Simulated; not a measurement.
Values are calculated unless marked as measured or tabulated.
Exchange energies: the exact (Fock) value of the Kohn-Sham orbitals and density-functional approximations, as 100 (|E| - |E exact|)/|E exact|, negative where the magnitude is too small. Species: Cs [Xe] 6s1; Pr44+ [Ne] 3s2 3p3; Og [Rn] 5f14 6d10 7s2 7p6; Rn74+ [Ne] 3s2. Level of theory: non-relativistic Kohn-Sham, PBE, spin-polarised, spherical densities, point nucleus (a radial shooting solver on a logarithmic mesh with Libxc functionals). Every spin shell is full or empty, so the densities are truly spherical. Functionals are evaluated on that one density, not self-consistently.

functional	Cs	Pr44+	Og	Rn74+
exact (hartree)	-184.037	-115.166	-645.760	-153.794
LDA	-4.69	-6.95	-3.22	-7.54
PBE	-0.43	-0.46	-0.36	-0.59
PBEsol	-2.21	-3.05	-1.57	-3.35
revPBE	-0.31	-0.11	-0.30	-0.20
PW86	-0.24	+0.30	-0.54	+0.29
AM05	-4.39	-6.12	-3.09	-6.60
SOGGA	-2.22	-3.09	-1.57	-3.39
G96	+0.34	+0.32	+0.45	+0.14
EV93	-0.38	+0.75	-0.64	+0.93
APBE	+0.28	+0.54	+0.14	+0.48
TPSS	-0.33	+0.10	-0.54	+0.03
revTPSS	-0.94	-0.69	-0.90	-0.77
SCAN	+0.14	+0.23	-0.09	+0.14
MS2	-0.62	-0.14	-0.72	-0.15
MVS	+0.05	-0.30	-0.02	-0.51

Timing: 4 timed runs behind this took 0.16 to 0.55 s of wall time each, on one thread (processor not recorded).
